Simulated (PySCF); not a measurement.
## Telling isomers of C6H10OSi2 apart by NMR

Level of theory: structure optimised with GFN2-xTB, shielding tensors at PBE0/pcSseg-1 (GIAO), in PySCF (one computed conformer, non-relativistic Hamiltonian, averaged over atoms made equivalent by symmetry, fast rotation or ring inversion, isolated molecule).

δ = σ(ref) − σ, references computed at the same level: ¹H (31.72 ppm) and ¹³C (186.93 ppm) against TMS. Where no couplings were computed, multiplicities follow the n + 1 count of equivalent neighbours, and m marks all less simple cases (inequivalent or close neighbours, rings, F or P nearby). Shifts are as computed. Against solution values, carbons near 30 ppm lie about +3 ppm off and those near 130 ppm about +5 ppm. Of 1211 compounds with measured shifts, 218 miss one by over three times the rms of a fit or turn the order of signals round; such compounds aren't used in these exercises.

(1) Tabulate the signals of `C=CCC1=CC(=O)[SiH2][SiH2]1`, `C#C[Si@@H](C=C)C(=C)O[SiH3]`, `[SiH3]/C=C\[SiH2]c1ccco1` and their relative energies.

(2) What is the quickest way to tell C=CCC1=CC(=O)[SiH2][SiH2]1 from C#C[Si@@H](C=C)C(=C)O[SiH3]?

(3) What is the quickest way to tell C#C[Si@@H](C=C)C(=C)O[SiH3] from [SiH3]/C=C\[SiH2]c1ccco1?

(4) What is the quickest way to tell C=CCC1=CC(=O)[SiH2][SiH2]1 from [SiH3]/C=C\[SiH2]c1ccco1?

## Answers

(1) 
```json
{"SMILES": "C=CCC1=CC(=O)[SiH2][SiH2]1", "carbon types": "2×C 2×CH 2×CH2", "δC": "236.4, 182.0, 160.3, 144.8, 125.7, 50.8", "δH": "6.89 (s, 1H), 5.80 (m, 1H), 5.68 (m, 1H), 5.54 (m, 1H), 4.32 (m, 2H), 3.86 (m, 2H), 3.49 (d, 2H)", "E rel. (kcal/mol)": "0.0"}
{"SMILES": "C#C[Si@@H](C=C)C(=C)O[SiH3]", "carbon types": "2×C 2×CH 2×CH2", "δC": "168.5, 145.0, 140.2, 108.6, 103.9, 87.8", "δH": "6.59 (m, 1H), 6.47 (m, 1H), 6.23 (m, 1H), 5.34 (br s, 1H), 5.05 (br s, 1H), 4.93 (s, 3H), 4.87 (m, 1H), 1.95 (d, 1H)", "E rel. (kcal/mol)": "24.3"}
{"SMILES": "[SiH3]/C=C\\[SiH2]c1ccco1", "carbon types": "1×C 5×CH", "δC": "158.2, 155.7, 153.4, 153.0, 128.6, 117.3", "δH": "7.84 (m, 1H), 7.54 (m, 1H), 7.44 (m, 1H), 7.20 (m, 1H), 6.80 (m, 1H), 5.09 (d, 2H), 4.20 (d, 3H)", "E rel. (kcal/mol)": "2.7"}
```

Energies are electronic energies at PBE0/pcSseg-1 on these geometries, without zero-point or thermal terms, each for the one conformer computed, which needn't be the lowest.

(2) Both give the same number of carbon signals, with the same numbers of each carbon type, so the positions decide. The first has a carbonyl carbon (C) at 236.4 ppm, the second an alkyne carbon (C) at 87.8 ppm. Their most deshielded carbons lie at 236.4 and 168.5 ppm.

(3) Both give the same number of carbon signals, but DEPT or the intensities differ. The first has a terminal =CH2 carbon at 145.0 ppm, the second an alkene CH at 158.2 ppm. Their most deshielded carbons lie at 168.5 and 158.2 ppm. In the proton spectra the most deshielded non-exchanging signals are 6.59 (m, 1H) and 7.84 (m, 1H).

(4) Both give the same number of carbon signals, but DEPT or the intensities differ. The first has a carbonyl carbon (C) at 236.4 ppm, the second an aromatic CH at 117.3 ppm. Their most deshielded carbons lie at 236.4 and 158.2 ppm. In the proton spectra the most deshielded non-exchanging signals are 6.89 (s, 1H) and 7.84 (m, 1H).

Time and hardware: 3 timed runs behind this (PBE0/pcSseg-1 NMR shielding; inputs of 19 atoms) took 36 s to 3.2 min of wall time each, on one thread of Arm Neoverse V1 or Intel Xeon at 2.5 GHz (where recorded). Some hosts were shared with other jobs, which can slow a run.
